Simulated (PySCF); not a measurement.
# Polarisability and C₆ of Np (neptunium, neutral)

[Rn] 5f4 6d1 7s2, one real determinant. Calculation: PySCF 2.14, in ANO-RCC-VTZP (9s8p6d4f2g1h, 120 functions); scalar relativity by spin-free X2C-1e. Coupled (time-dependent) response in atomic units; α is the mean over directions. The basis has no added diffuse functions, which lowers α and C₆.

```json
{"method": "UHF", "mean α (bohr³)": "193.6", "α xx, yy, zz": "234.6, 174.9, 171.5", "C₆ (like pair)": "3266", "S(−4)": "28150"}
```

S(−4) is the Cauchy moment in α(ω) = α(0) + S(−4) ω² + …

Reference α: 151 ± 20 bohr³ (recommended; Schwerdtfeger and Nagle, table of static dipole polarizabilities (2023 update)).

Spin-orbit coupling is absent.

Hartree-Fock lies above the reference because it lacks correlation, which contracts the outer shell.

α(iu) at UHF:

```tsv
u (hartree)	α(iu) (bohr³)
0	193.6
0.0500	151.8
0.100	105.3
0.200	54.50
0.300	33.68
0.500	18.32
0.750	11.48
1.00	8.205
1.50	4.971
2.00	3.396
3.00	1.920
5.00	0.8882
```

The components differ because the open shell of this determinant is not spherical; for a pure term their mean is the scalar polarisability.

⟨L²⟩ = 40.61 against 72 for a pure L term, so this real determinant mixes terms. Spin-orbit coupling, absent here, splits the open shell strongly. ⟨S²⟩ = 8.94 against 8.75 shows spin contamination.
